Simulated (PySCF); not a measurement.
Work out the structure from these simulated measurements.

Formula: C6H13NP2Si.

| Item | Value |
| --- | --- |
| Rotational structure | rotational constants A, B, C: 0.913, 0.726, 0.620 GHz [PBE0-D3(BJ)/def2-SVP] |
| NMR, other nuclei | isotropic shieldings of nuclei other than C and H, by class: -41 (1 N), 321 (1 Si), 529 (1 P), 532 (1 P) ppm [GIAO PBE/pcSseg-1] |
| Valence photoelectron | vertical ionisation energy: 8.50 eV [ΔSCF PBE0/def2-SVPD] |
| 1H NMR | chemical shifts (computed TMS as zero) by class: 3.10 (1 H), 2.43 (2 H), 2.39 (1 H), 2.35 (2 H), 2.24 (1 H), 2.10 (1 H), 1.90 (1 H), 1.86 (1 H), 0.27 (3 H) ppm [GIAO PBE/pcSseg-1] |
| Triplet | lowest triplet excitation (Tamm–Dancoff): 4.79 eV [TDA PBE0/def2-SVPD] |
| Polarisability | 151.6 au [PBE0/def2-SVPD] |
| 13C NMR | chemical shifts (computed TMS as zero) by class: 124.8 (1 C), 31.3 (1 C), 29.3 (1 C), 25.5 (1 C), 23.3 (1 C), -0.5 (1 C) ppm [GIAO PBE/pcSseg-1] |

Electronic properties: PySCF, gas phase, density fitting. Levels stand in brackets. The structure is a single PBE0-D3(BJ)/def2-SVP conformer in the gas phase; no vibrational or solvent corrections. Each NMR value is the plain mean over a class of atoms that symmetry, rotation or inversion makes alike.

Question: Give a SMILES that accounts for the data.

Answer: Numbering: `[CH3:1][Si:2]([PH2:3])([PH2:4])[C@@H:5]1[CH2:6][CH2:7][C@@H:8]1[C:9]#[N:10]`. 6 carbons fall into 6 classes; from least to most shielded: nitrile carbon [C9] (124.8 ppm), ring sp3 carbon bound to silicon [C5] (31.3 ppm), four-membered-ring carbon [C7] (29.3 ppm), sp3 carbon next to a nitrile [C8] (25.5 ppm), four-membered-ring carbon [C6] (23.3 ppm), Si-methyl carbon [C1] (-0.5 ppm). Hydrogen classes from least to most shielded: 1 H on an sp3 carbon next to a nitrile, C8 (3.10 ppm), 2 H on a three-coordinate phosphorus, P4 (2.43 ppm, a mean of values up to 1.3 ppm apart in this geometry), 1 H on a four-membered-ring carbon, C7 (2.39 ppm), 2 H on a three-coordinate phosphorus, P3 (2.35 ppm, a mean of values up to 1.0 ppm apart in this geometry), 1 H on a four-membered-ring carbon, C6 (2.24 ppm), 1 H on a four-membered-ring carbon, C7 (2.10 ppm), 1 H on an sp3 carbon bound to silicon, C5 (1.90 ppm), 1 H on a four-membered-ring carbon, C6 (1.86 ppm), 3 H on an Si-methyl carbon, C1 (0.27 ppm). The other shieldings belong to: -41 ppm, nitrile nitrogen [N10]; 321 ppm, four-coordinate silicon [Si2]; 529 ppm, three-coordinate phosphorus [P4]; 532 ppm, three-coordinate phosphorus [P3]. The first electron is taken from the HOMO, whose largest Löwdin shares are 0.39 on a three-coordinate phosphorus, 0.36 on a three-coordinate phosphorus and 0.08 on the four-coordinate silicon. The optimised geometry has point group C1 and is an asymmetric top. Structure: `C[Si](P)(P)[C@@H]1CC[C@@H]1C#N`. The assignments are read from this structure; whether some other isomer fits the data as well wasn't checked. The mirror image fits equally.

Shape of the structure used: `[CH3:1][Si:2]([PH2:3])([PH2:4])[C@@H:5]1[CH2:6][CH2:7][C@@H:8]1[C:9]#[N:10]`: C1–Si2–C5–C6 -66°, H–P3–Si2–C1 -157°, H–P3–Si2–C1 -63°, H–P4–Si2–C1 162°, H–P4–Si2–C1 67°.

Wall times with 23 atoms in the input: PBE/pcSseg-1 NMR shielding, 1.7 min; TDDFT PBE0/def2-SVPD, 4.6 min; PBE0-D3(BJ)/def2-SVP geometry optimisation, 7.4 min. They ran on one thread (processor not recorded). This isn't a like-for-like benchmark.
